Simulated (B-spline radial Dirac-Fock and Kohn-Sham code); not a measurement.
**The free moscovium atom: differential elastic cross section for electrons at 115 eV**

Calculated with an atomic code on a B-spline grid, using relativistic (Dirac) partial waves in the static field of the Dirac-Fock atom with Furness-McCarthy exchange, without polarisation or absorption potentials. Below a few hundred eV the neglected polarisation potential matters, most of all at small angles.

```csv
θ (°),dσ/dΩ (a₀²/sr),Sherman function
5,73.2,0.001
10,49.8,0.008
15,31.8,0.026
20,21.4,0.058
25,14.5,0.098
30,8.93,0.151
35,4.44,0.236
40,1.51,0.422
45,0.227,0.925
50,0.163,-0.929
55,0.620,-0.644
60,0.998,-0.522
65,1.02,-0.518
70,0.756,-0.600
75,0.430,-0.753
80,0.246,-0.712
85,0.246,-0.153
90,0.323,0.204
95,0.334,0.360
100,0.225,0.541
105,0.0858,0.941
110,0.0885,0.189
115,0.365,-0.124
120,0.888,-0.094
125,1.45,-0.060
130,1.75,-0.034
135,1.59,-0.011
140,0.997,0.016
145,0.301,0.075
150,0.0116,-0.258
155,0.597,-0.086
160,2.24,-0.046
165,4.70,-0.028
170,7.34,-0.017
175,9.37,-0.008
```

The total elastic cross section is 33.2 a₀², the first transport cross section 13.2 a₀² and the second, weighted with (3/2) sin²θ, 10.8 a₀². The mean deflection is ⟨1 − cos θ⟩ = 0.398, and 18 % of the collisions scatter beyond 90°.

On this grid of angles the cross section has minima near 50°, 85°, 105°, 150°, from interference among the few low partial waves with large phase shifts.

Phase shifts modulo π (rad) for κ = −1 to −5: 1.473, -1.473, -1.238, 1.529, -0.360.
